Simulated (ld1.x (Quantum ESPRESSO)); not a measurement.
**PBEsol RRKJ dataset for francium, fully relativistic all-electron reference.**

ld1.x (Quantum ESPRESSO) 7.5 was run on this input:

```
&input
   title='Fr', zed=87., rel=2, dft='PBESOL', iswitch=3,
   config='[Rn] 6d0 7s0 7p0', rel_dist='average',
   nld=5, rlderiv=4.55, eminld=-3.0, emaxld=5.0, deld=0.02
 /
 &inputp
   pseudotype=2, tm=.false., lloc=0,
   nlcc=.true., rcore=3.45,
   file_pseudopw='Fr.UPF', file_wfcaegen='ae.wfc', file_wfcncgen='nc.wfc', file_beta='beta', file_chi='chi'
 /
3
6P  2  1   6.00   0.00  3.65  3.65  0.0
6D  3  2   0.00   0.00  4.20  4.20  0.0
7S  1  0   0.00   0.00  3.50  3.50  0.0
 &test
   configts(1)='6p6 6d0 7s0 7p0'
 /
```

Command:

```bash
ld1.x < Fr.in > Fr.out
```

Resulting log (shortened: banner, matrices, multipoles, cross overlaps and the repeated all-electron block are left out):

```
Program LD1 v.7.5
     --------------------------- All-electron run ----------------------------

     Fr
     dirac relativistic calculation

     atomic number is 87.00
     dft =PBESOL   lsd =0 sic =0 latt =0  beta=0.20 tr2=1.0E-14
     Exchange-correlation= PBESOL
                           (   1   4  10   8   0   0   0)
     mesh =1287 r(mesh) = 100.39294 a.u. xmin = -7.00 dx = 0.01250
     1 Ry =  13.60569312 eV, c = 137.03599908

     n l j   nl                  e(Ry)          e(Ha)          e(eV)
     Spin orbit split results
     1 0 0.5 1S 1( 2.00)     -7436.8401     -3718.4201   -101183.3646
     2 0 0.5 2S 1( 2.00)     -1359.4011      -679.7005    -18495.5938
     2 1 0.5 2P 1( 2.00)     -1308.2188      -654.1094    -17799.2237
     2 1 1.5 2P 1( 4.00)     -1094.4327      -547.2164    -14890.5158
     3 0 0.5 3S 1( 2.00)      -335.5216      -167.7608     -4565.0045
     3 1 0.5 3P 1( 2.00)      -312.3548      -156.1774     -4249.8033
     3 1 1.5 3P 1( 4.00)      -263.8468      -131.9234     -3589.8186
     4 0 0.5 4S 1( 2.00)       -81.4179       -40.7089     -1107.7469
     4 1 0.5 4P 1( 2.00)       -71.1828       -35.5914      -968.4912
     4 1 1.5 4P 1( 4.00)       -58.9043       -29.4521      -801.4332
     3 2 1.5 3D 1( 4.00)      -226.4960      -113.2480     -3081.6353
     3 2 2.5 3D 1( 6.00)      -216.3897      -108.1948     -2944.1314
     5 0 0.5 5S 1( 2.00)       -16.6133        -8.3066      -226.0353
     5 1 0.5 5P 1( 2.00)       -12.8561        -6.4280      -174.9158
     5 1 1.5 5P 1( 4.00)       -10.2186        -5.1093      -139.0312
     4 2 1.5 4D 1( 4.00)       -42.4133       -21.2066      -577.0620
     4 2 2.5 4D 1( 6.00)       -40.1298       -20.0649      -545.9933
     6 0 0.5 6S 1( 2.00)        -2.4692        -1.2346       -33.5946
     5 2 1.5 5D 1( 4.00)        -4.8128        -2.4064       -65.4817
     5 2 2.5 5D 1( 6.00)        -4.4473        -2.2237       -60.5088
     4 3 2.5 4F 1( 6.00)       -18.5640        -9.2820      -252.5755
     4 3 3.5 4F 1( 8.00)       -18.0039        -9.0020      -244.9561
     6 1 0.5 6P 1( 2.00)        -1.5320        -0.7660       -20.8435
     6 1 1.5 6P 1( 4.00)        -1.1906        -0.5953       -16.1996
     6 2 1.5 6D 1( 0.00)        -0.3026        -0.1513        -4.1169
     6 2 2.5 6D 1( 0.00)        -0.2867        -0.1434        -3.9012
     7 0 0.5 7S 1( 0.00)        -0.4289        -0.2145        -5.8356
     7 1 0.5 7P 1( 0.00)        -0.2676        -0.1338        -3.6405
     7 1 1.5 7P 1( 0.00)        -0.2312        -0.1156        -3.1450
     Averaged results
     1 0     1S 1( 2.00)     -7436.8401     -3718.4201   -101183.3646
     2 0     2S 1( 2.00)     -1359.4011      -679.7005    -18495.5938
     2 1     2P 1( 6.00)     -1165.6948      -582.8474    -15860.0851
     3 0     3S 1( 2.00)      -335.5216      -167.7608     -4565.0045
     3 1     3P 1( 6.00)      -280.0161      -140.0081     -3809.8135
     4 0     4S 1( 2.00)       -81.4179       -40.7089     -1107.7469
     4 1     4P 1( 6.00)       -62.9971       -31.4985      -857.1192
     3 2     3D 1(10.00)      -220.4322      -110.2161     -2999.1330
     5 0     5S 1( 2.00)       -16.6133        -8.3066      -226.0353
     5 1     5P 1( 6.00)       -11.0978        -5.5489      -150.9927
     4 2     4D 1(10.00)       -41.0432       -20.5216      -558.4208
     6 0     6S 1( 2.00)        -2.4692        -1.2346       -33.5946
     5 2     5D 1(10.00)        -4.5935        -2.2968       -62.4980
     4 3     4F 1(14.00)       -18.2439        -9.1220      -248.2215
     6 1     6P 1( 6.00)        -1.3044        -0.6522       -17.7475
     6 2     6D 1( 0.00)        -0.2931        -0.1465        -3.9875
     7 0     7S 1( 0.00)        -0.4289        -0.2145        -5.8356
     7 1     7P 1( 0.00)        -0.2433        -0.1216        -3.3102

     final scf error:  3.9E-15 reached in  29 iterations

     Etot =  -48644.768374 Ry,  -24322.384187 Ha, -661845.790534 eV

     Ekin =   58039.961989 Ry,   29019.980994 Ha,  789673.911688 eV
     Encl = -124239.864140 Ry,  -62119.932070 Ha,-1690369.465131 eV
     Eh   =   18408.387695 Ry,    9204.193848 Ha,  250458.873873 eV
     Exc  =    -853.253918 Ry,    -426.626959 Ha,  -11609.110966 eV

     normalization and overlap integrals

     s(1S/1S) =  1.000000  <r> =   0.0148  <r2> =    0.0003  r(max) =   0.0090
     s(2S/2S) =  1.000000  <r> =   0.0615  <r2> =    0.0045  r(max) =   0.0528
     s(2P/2P) =  1.000000  <r> =   0.0501  <r2> =    0.0032  r(max) =   0.0386
     s(2P/2P) =  1.000000  <r> =   0.0597  <r2> =    0.0043  r(max) =   0.0466
     s(3S/3S) =  1.000000  <r> =   0.1598  <r2> =    0.0294  r(max) =   0.1491
     s(3P/3P) =  1.000000  <r> =   0.1506  <r2> =    0.0266  r(max) =   0.1383
     s(3P/3P) =  1.000000  <r> =   0.1679  <r2> =    0.0328  r(max) =   0.1548
     s(4S/4S) =  1.000000  <r> =   0.3500  <r2> =    0.1384  r(max) =   0.3317
     s(4P/4P) =  1.000000  <r> =   0.3496  <r2> =    0.1392  r(max) =   0.3276
     s(4P/4P) =  1.000000  <r> =   0.3851  <r2> =    0.1685  r(max) =   0.3621
     s(3D/3D) =  1.000000  <r> =   0.1453  <r2> =    0.0248  r(max) =   0.1205
     s(3D/3D) =  1.000000  <r> =   0.1505  <r2> =    0.0265  r(max) =   0.1236
     s(5S/5S) =  1.000000  <r> =   0.7503  <r2> =    0.6299  r(max) =   0.7023
     s(5P/5P) =  1.000000  <r> =   0.7891  <r2> =    0.7001  r(max) =   0.7291
     s(5P/5P) =  1.000000  <r> =   0.8720  <r2> =    0.8548  r(max) =   0.8058
     s(4D/4D) =  1.000000  <r> =   0.3851  <r2> =    0.1711  r(max) =   0.3531
     s(4D/4D) =  1.000000  <r> =   0.3961  <r2> =    0.1808  r(max) =   0.3621
     s(6S/6S) =  1.000000  <r> =   1.7631  <r2> =    3.4854  r(max) =   1.5826
     s(5D/5D) =  1.000000  <r> =   1.0169  <r2> =    1.1811  r(max) =   0.8906
     s(5D/5D) =  1.000000  <r> =   1.0499  <r2> =    1.2596  r(max) =   0.9246
     s(4F/4F) =  1.000000  <r> =   0.3945  <r2> =    0.1840  r(max) =   0.3116
     s(4F/4F) =  1.000000  <r> =   0.4002  <r2> =    0.1892  r(max) =   0.3156
     s(6P/6P) =  1.000000  <r> =   2.0418  <r2> =    4.7127  r(max) =   1.7711
     s(6P/6P) =  1.000000  <r> =   2.3194  <r2> =    6.0871  r(max) =   2.0069
     s(6D/6D) =  1.000000  <r> =   4.0631  <r2> =   19.3909  r(max) =   3.1474
     s(6D/6D) =  1.000000  <r> =   4.2354  <r2> =   21.0507  r(max) =   3.2677
     s(7S/7S) =  1.000000  <r> =   4.6669  <r2> =   24.4340  r(max) =   4.1437
     s(7P/7P) =  1.000000  <r> =   5.8996  <r2> =   39.2455  r(max) =   5.1893
     s(7P/7P) =  1.000000  <r> =   6.5884  <r2> =   48.9431  r(max) =   5.7350

     ------------------------ End of All-electron run ------------------------

     --------------------- Generating NC pseudopotential ---------------------

      Generating local pot.: lloc=0, matching radius rcloc =   3.5000

      Computing core charge for nlcc:

       r > 3.48 : true rho core
       r < 3.48 : rho core = a sin(br)/r    a=   0.05  b=   0.82

      Integrated core pseudo-charge :   0.25

     Fully relativistic calculation: |psi|^2

     Wfc 6P LC norm =  0.99985853 SC norm =  0.00014146 missing  0.00000001

     Wfc 6P LC norm =  0.99989122 SC norm =  0.00010869 missing  0.00000009

     Wfc 6D LC norm =  0.99996702 SC norm =  0.00003296 missing  0.00000002

     Wfc 6D LC norm =  0.99996983 SC norm =  0.00002824 missing  0.00000192

      Wfc   6P  rcut= 3.611  Estimated cut-off energy=       14.32 Ry
      This function has    0 nodes for 0 < r <    3.611

      Wfc   6P  rcut= 3.611  Estimated cut-off energy=       14.13 Ry
      This function has    0 nodes for 0 < r <    3.611

      Wfc   6D  rcut= 4.196  Estimated cut-off energy=       13.22 Ry
      This function has    0 nodes for 0 < r <    4.196

      Wfc   6D  rcut= 4.196  Estimated cut-off energy=       13.19 Ry
      This function has    0 nodes for 0 < r <    4.196

     ------------------- End of pseudopotential generation -------------------

     Computing logarithmic derivative in   4.55107
     Computing logarithmic derivative in   4.55107
     Computing the partial wave expansion
       no projector for channel:   0
     R is outside the sphere for l=    1 j= 0.50
     R is outside the sphere for l=    1 j= 1.50
     R is outside the sphere for l=    2 j= 1.50
     R is outside the sphere for l=    2 j= 2.50

     ---------------------- Testing the pseudopotential ----------------------

     Fr
     dirac relativistic calculation

     atomic number is 87.00   valence charge is  7.00
     dft =PBESOL   lsd =0 sic =0 latt =0  beta=0.20 tr2=1.0E-14
     mesh =1287 r(mesh) = 100.39294 xmin = -7.00 dx = 0.01250

     n l  j  nl             e AE (Ry)       e PS (Ry)    De AE-PS (Ry)
     2 1 0.5 6P   1( 2.00)       -1.53197       -1.53197       -0.00000
     2 1 1.5 6P   1( 4.00)       -1.19065       -1.19065        0.00000
     3 2 1.5 6D   1( 0.00)       -0.30258       -0.30258       -0.00000
     3 2 2.5 6D   1( 0.00)       -0.28673       -0.28673        0.00000
     1 0 0.5 7S   1( 0.00)       -0.42891       -0.42891       -0.00000
     3 1 0.5 7P   1( 0.00)       -0.26757       -0.24113       -0.02644  !
     3 1 1.5 7P   1( 0.00)       -0.23115       -0.21922       -0.01193  !

     eps = 1.8E-15  iter =  7

     Etot =  -48644.768374 Ry,  -24322.384187 Ha, -661845.790534 eV
     Etotps =   -21.561696 Ry,     -10.780848 Ha,    -293.361816 eV

     Ekin =       7.023847 Ry,       3.511924 Ha,      95.564309 eV
     Encl =     -25.416048 Ry,     -12.708024 Ha,    -345.802946 eV
     Ehrt =      14.704583 Ry,       7.352292 Ha,     200.066044 eV
     Ecxc =      -3.847478 Ry,      -1.923739 Ha,     -52.347604 eV
     (Ecc =      -0.055450 Ry,      -0.027725 Ha,      -0.754432 eV)
     Epseu=     -14.026600 Ry,      -7.013300 Ha,    -190.841619 eV

     ---------------------- End of pseudopotential test ----------------------
```

Generation and configuration tests took about 4.4 s on one core of a shared server CPU.
